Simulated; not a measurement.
Reactions of C$_{2}$H$_{7}$GaO (`CO[CH2][GaH2]`).

Computed with an electronic-structure code on PBE0-D4/def2-TZVP structures; ΔE is electronic, products minus reactants. CBS: MP2 limit from def2 TZ/QZ plus the TZ coupled-cluster correction, frozen cores. This one scheme is used for every species, atoms too. Functionals use def2-TZVPP. B3LYP here is the variant with VWN-RPA as its local correlation; programs differ in this. Open shells (•) are unrestricted, without spin–orbit coupling. Spin–orbit coupling would lower the free atoms: a little for C, O; clearly for Ga. Elements past krypton have def2 core potentials. For Ga, I, Se outer-core shells are correlated without core-valence functions, so the limit isn't a true one: a few kJ/mol of doubt a bond, and 10 to 20 or more in all where bonds break to atoms. Scalar relativity is left out up to krypton. One conformer a species, not always the lowest.

| reaction | B3LYP-D4 (kJ/mol) | ωB97M-V (kJ/mol) |
| --- | --- | --- |
| `CO[CH2][GaH2]` → 2 C• + Ga• + 7 H• + O• | 3657 | 3670 |
| `CO[CH2][GaH2]` → `[CH2]OC`• + `[GaH2]`• | 264 | 282 |
| `CO[CH2][GaH2]` + HI → `[GaH2][I]` + `COC` | -171 | -170 |
| `CO[CH2][GaH2]` → `[CH2]` (triplet) + `C[O][GaH2]` | 295 | 306 |
| `CO[CH2][GaH2]` + `N=C(O)O` → `CN=C(O)O` + `O[CH2][GaH2]` | -4 | -7 |
| `CO[CH2][GaH2]` + `[SiH3][SiH3]` → `[SiH3][SiH2][CH2][GaH2]` + CH₃OH | -100 | -104 |
| `CO[CH2][GaH2]` + H₂S → `COCS` + `[GaH3]` | 8 | 8 |
| `CO[CH2][GaH2]` → `[CH2]` (triplet) + `O[CH2][GaH2]` | 398 | 404 |
| `CO[CH2][GaH2]` + BH₃ → `[BH2][GaH2]` + `COC` | -21 | -19 |
| `CO[CH2][GaH2]` + H₂Se → `[GaH2][SeH]` + `COC` | -147 | -145 |

(1) Give the CCSD(T)/CBS values in the same order. (Best estimate.)

Largest T1 diagnostic: 0.016, for `[CH2]OC`•.

Results:

(1) The calculation gave: 3675, 300, -171, 300, -8, -111, 14, 399, -19, -146 kJ/mol.

Wall times of runs on species here (2 to 13 atoms): PBE0-D4/def2-TZVPP single point (21 runs), 0.25 to 4.9 s each; B97M-V/def2-TZVPP single point (18 runs), 0.55 to 18 s each; PBE0-D4/def2-TZVP relaxation (21 runs), 0.6 to 65 s each; PBE0-D4/def2-TZVP vibrational analysis (17 runs), 1.9 s to 2.7 min each. They ran on 2 to 4 threads of various AMD EPYC, Arm Neoverse and Intel Xeon processors (where recorded). Some hosts were shared, so the times are rough. The program was a development build.
